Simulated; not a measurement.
The structure below was handed to an optimiser as a first guess. C2H5AlO (intended: SMILES [CH3][AlH][CH]=O), positions of C3 and O4 exchanged.

```xyz
9

C     -1.5103    -0.3374    -0.2105
Al     0.1365     0.6104     0.3832
C      2.9147     0.4601     0.2864
O      1.9040    -0.1180    -0.0758
H     -1.5206    -1.3613     0.2161
H     -2.4037     0.2191     0.1397
H     -1.5219    -0.3978    -1.3182
H      0.0219     1.9590     1.2302
H      1.9794    -1.0341    -0.6511
```
Charge 0, spin multiplicity 1.

What does the optimisation end at, by PBE/def2-TZVP, restricted?

After 44 energy evaluations the energy has fallen by 80.4 kcal/mol and it rearranges, SMILES [CH3][AlH][C]O. Against the start: No longer counted as bonds: Al2–O4 (1.97 → 3.08 Å). Newly counted as bonds: Al2–C3 (2.78 → 1.88 Å). The end point (C1): minimum.

Final geometry:
```xyz
9

C     -1.6619    -0.3410     0.0485
Al    -0.0716     0.8243     0.0168
C      1.6247     0.0135    -0.0445
O      2.6868    -0.3529    -0.6668
H     -1.4215    -1.3774    -0.2259
H     -2.1225    -0.3478     1.0479
H     -2.4187     0.0290    -0.6603
H      0.0343     2.3294     0.5426
H      3.3504    -0.7771    -0.0584
```

Another start of this set ends 54.5 kcal/mol lower at this level (bonds 2 Al–C, 1 Al–H, 1 Al–O, 4 C–H, 1 C–O; C1). The multiplicity was held at 1; other spin states were not compared, and one may lie lower. Bonds are judged by distance (1.2 times the sum of covalent radii, 1.32 for bridging hydrogen, 1.5 where pieces are held stiffly; atoms across a flat four-ring of two O, N, S or halogen bridges, and doubly bridged s-block atoms, are not joined).

The first relaxation and Hessian took roughly 2.1 core-minutes.
